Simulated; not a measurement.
The numbers below are computed, except where a source is named.
Bk2+, 95 electrons, occupied as [Rn] 5f9. Level of theory: Dirac Kohn-Sham, relativistic LDA (MacDonald-Vosko exchange, VWN5 correlation), spin-unpolarised, spherical densities, finite nucleus; open shells fill j = l - 1/2 first; Fermi nuclear charge, rms radius 5.82 fm (estimated from 0.836 A^(1/3) + 0.57 fm) (a radial shooting solver on a logarithmic mesh with Libxc functionals).

X-ray form factor f0, the Fourier transform of the density (f0(0) = 95):

sin(theta)/lambda (1/angstrom),f0 (electrons)
0.05,94.007
0.1,91.235
0.15,87.203
0.2,82.520
0.25,77.702
0.3,73.083
0.4,64.976
0.5,58.378
0.6,52.924
0.8,44.325
1,37.845
1.25,31.606
1.5,26.593
2,19.289

Cost: the run behind this took 0.19 s of wall time on one thread (processor not recorded).
